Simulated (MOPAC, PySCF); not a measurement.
C3H9GaO3, SMILES `C[O][Ga]([O]C)[O]C`, neutral singlet in the gas phase. 

Z-matrix (Å, degrees):
```
Ga
O 1 1.7681
C 2 1.4024 1 124.18
H 3 1.1045 2 110.11 1 121.07
H 3 1.1045 4 107.48 2 -119.97
H 3 1.1048 4 107.71 5 -115.79
O 1 1.7682 2 120.05 3 0.18
C 7 1.4025 1 124.02 2 -179.75
H 8 1.1044 7 110.08 1 -121.73
H 8 1.1045 9 107.49 7 120.00
H 8 1.1048 9 107.71 10 115.80
O 1 1.7683 2 119.96 3 -179.80
C 12 1.4025 1 124.05 2 -0.15
H 13 1.1044 12 110.07 1 122.01
H 13 1.1046 14 107.48 12 -120.01
H 13 1.1048 14 107.71 15 -115.79
```
Charge 0, spin multiplicity 1.

All levels are single points at this geometry (PBE0-D3(BJ)/def2-SVP); Pople sets use spherical d functions. Orbital energies aren't observables, and empty levels follow the basis.

| level | HOMO (eV) | LUMO (eV) | gap (eV) | dipole (D) | vertical IE, Delta-SCF (eV) |
|---|---|---|---|---|---|
| PBE-D3(BJ)/def2-TZVP in PySCF | -6.24 | -1.67 | 4.57 | 0.01 | – |
| PBE0-D3(BJ)/def2-TZVP in PySCF | -7.80 | -0.67 | 7.13 | 0.01 | 9.60 |
| B3LYP/LANL2DZ in PySCF | -7.34 | -0.68 | 6.65 | 0.01 | – |
| BP86/6-31G* in PySCF | -6.10 | -1.67 | 4.43 | 0.01 | – |
| HF/STO-3G in PySCF | -7.93 | 6.69 | 14.62 | 0.01 | – |
| PM3 in MOPAC | -10.19 | -2.00 | 8.19 | 0.01 | – |
